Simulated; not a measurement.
Basis sets compared for Ru3(CO)9Te2 (Te2Ru3C9O9). Charge 0, multiplicity 1. Geometry PBE-D4/def2-SVP. The program on 2 threads of AMD EPYC 7R13 on a shared host and a share (18 GiB) of an NVIDIA H100 80GB HBM3; times are rough, and most runs start from earlier orbitals.

```xyz
23

Ru   -0.489    0.386   -1.160
C    -2.127    1.333   -1.135
O    -3.155    1.870   -1.203
C    -0.903   -0.970   -2.414
O    -1.234   -1.743   -3.215
C     0.331    1.523   -2.420
O     0.806    2.220   -3.217
Ru    1.128   -1.835   -0.215
C     2.037   -2.599    1.233
O     2.611   -3.063    2.128
C     0.336   -3.453   -0.836
O    -0.128   -4.451   -1.197
C     2.539   -1.890   -1.495
O     3.392   -1.922   -2.278
Ru   -0.538    1.399    1.561
C    -0.105    3.238    1.313
O     0.154    4.356    1.155
C     0.085    1.200    3.316
O     0.484    1.084    4.399
C    -2.350    1.762    2.024
O    -3.444    1.987    2.333
Te    1.778    0.736    0.327
Te   -1.209   -1.170    0.996
```

In the def2 sets Ru, Te take a core potential; there is no spin–orbit coupling. Single mean-field runs in def2-TZVP are fitted with def2-universal-jkfit.

Binding counts from free atoms (Ru quintet, C triplet, O triplet, Te triplet) in the same basis, without a counterpoise term.

| level | functions | energy (Eh) | HOMO (eV) | LUMO (eV) | binding per atom (eV) | wall time |
| --- | --- | --- | --- | --- | --- | --- |
| PBE-D4/def2-SVP | 397 | -1839.5908 | -6.16 | -3.82 | 6.26 | 7 s |
| PBE0-D4/def2-SVP | 397 | -1839.3561 | -7.01 | -3.23 | 5.80 | 9 s |

Q: Estimate the rows for PBE-D4/def2-TZVP (with forces), PBE0-D4/def2-TZVP.

A: 
```csv
level,functions,energy (Eh),HOMO (eV),LUMO (eV),binding per atom (eV),wall time
PBE-D4/def2-TZVP (with forces),778,-1840.8631,-6.30,-3.97,6.17,7 s
PBE0-D4/def2-TZVP,778,-1840.6304,-7.08,-3.32,5.73,7 s
```
